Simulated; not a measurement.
Input (RI-MP2/def2-QZVPPD):
A basis named .json is the Basis Set Exchange file of that set.

Input:
```yaml
crystal:
  periodic: [false, false, false]
  atoms:
    - {symbol: C, position_ang: [-1.14981457, -0.05477791, -0.04502006]}
    - {symbol: Si, position_ang: [0.54785519, 0.02610017, 0.02145083]}
    - {symbol: H, position_ang: [-1.76847219, 0.83159725, -0.09957680]}
    - {symbol: H, position_ang: [-1.68390593, -0.99607076, -0.03559828]}
    - {symbol: H, position_ang: [1.39794796, -1.17454559, 0.09584332]}
    - {symbol: H, position_ang: [1.28334497, 1.30228411, 0.00914054]}
basis:
  gaussian:
    orbitals: def2-QZVPPD.json
    fitting: {mean_field: def2-universal-jkfit, correlation: def2-QZVPPD-RIFIT.json}
magnetization: {spin_polarized: false}
correlation: {method: mp2, electrons: outside_noble_gas}
```

Output:

```
Functional definition: HF
integrals: 0.22 GiB planned
275 factors; integrals over basis functions are off by at most 2.7e0 eV
mean field: 0.55 GiB planned
mean field evaluation 1: about -8952.0999 eV, gradient 3.3e1 eV
mean field evaluation 2: about -8954.0127 eV, gradient 2.1e1 eV
mean field evaluation 4: about -8955.1825 eV, gradient 6.1e-1 eV
mean field evaluation 8: about -8955.1858 eV, gradient 1.3e-6 eV
mean field -8955.18581125 eV, -329.0970085203 hartree, gradient 1.3e-6 eV, S^2 0.000000; 0 other end points of the search recorded, 0 dependent functions left out; unrestricted orbitals would lower it
6 core orbitals not correlated
600 factors; their error is unknown
reference -8955.18581125 eV, -329.0970085203 hartree; 6, 6 occupied and 259, 259 virtual orbitals, 600 factors
second order -8.56665666 eV of doubles, -0.00000000 eV of singles
Total energy: -8963.75246791 eV, -329.4118273459 hartree
```
